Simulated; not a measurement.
Consider the formal exchange of groups at a Ge–O bond: `C[O][GeH2][CH3]` + `[CH3][AlH2]` → `[CH3][AlH][GeH2][CH3]` + CH₃OH.

Computed with an electronic-structure code on PBE0-D4/def2-TZVP structures; ΔE is electronic, products minus reactants. CBS: MP2 limit from def2 TZ/QZ plus the TZ coupled-cluster correction, frozen cores. This one scheme is used for every species. For Ge outer-core shells are correlated without core-valence functions, which leaves a few kJ/mol of doubt a bond. Scalar relativity is left out up to krypton. One conformer a species, not always the lowest.

```
             level  ΔE (kJ/mol)
SCS-MP2/def2-TZVPP         17.9
    CCSD/CBS(def2)          6.1
```

Q: What does CCSD(T)/CBS give? (Estimate.)

A: Computed: +5.2 kJ/mol. The listed levels differ from it by 12.7, 0.9 kJ/mol.

Largest T1 diagnostic among the species: 0.011.

In def2-TZVPP, CCSD(T) changes the Hartree–Fock value by −16.4 kJ/mol (the triples alone add −0.8 kJ/mol) and MP2 changes it by −11.6 kJ/mol.

CCSD(T)/CBS has its own doubt, a few kJ/mol and more with outer-core shells, so smaller differences from it don't rank the levels.

Wall times of runs on species here (6 to 13 atoms): PBE0-D4/def2-TZVPP single point (4 runs), 1.2 to 3.9 s each; PBE0-D4/def2-TZVP vibrational analysis (3 runs), 29 to 90 s each. They ran on 2 to 4 threads of Arm Neoverse V1 or Intel Xeon 6975P-C (where recorded). Some hosts were shared with other jobs. The program was a development build.
